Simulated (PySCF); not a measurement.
Si(Cl)(NH2) (ClH₂NSi), SMILES N[Si]Cl (connectivity only; charge and spin as stated), neutral, multiplicity 1. Atoms are numbered in the order given.

```xyz
5

Si     0.7403     0.5707     0.0000
Cl    -0.2083    -1.3288     0.0000
N     -0.6594     1.5469     0.0000
H     -1.6142     1.2157     0.0000
H     -0.5942     2.5547     0.0000
```

Coordinates come from a B3LYP-D3(BJ)/def2-TZVP optimisation. Other conformers were not sampled.

Computed with r2SCAN/def2-TZVPD (PySCF).

ESP charges are fitted to the potential on shells at 1.4 to 2.0 van der Waals radii. Atomic charges (e):

```csv
atom,meta-Löwdin,ESP fit,IAO
Si1,0.46,___,0.55
Cl2,-0.31,___,-0.33
N3,-0.65,___,-0.78
H4,0.25,___,0.28
H5,0.25,___,0.29
```

Task: Complete the blanks. (Estimate from the structure and the level; the computed values follow.)

Result: 
- Si1, ESP fit: 0.05
- Cl2, ESP fit: -0.13
- N3, ESP fit: -0.49
- H4, ESP fit: 0.27
- H5, ESP fit: 0.29
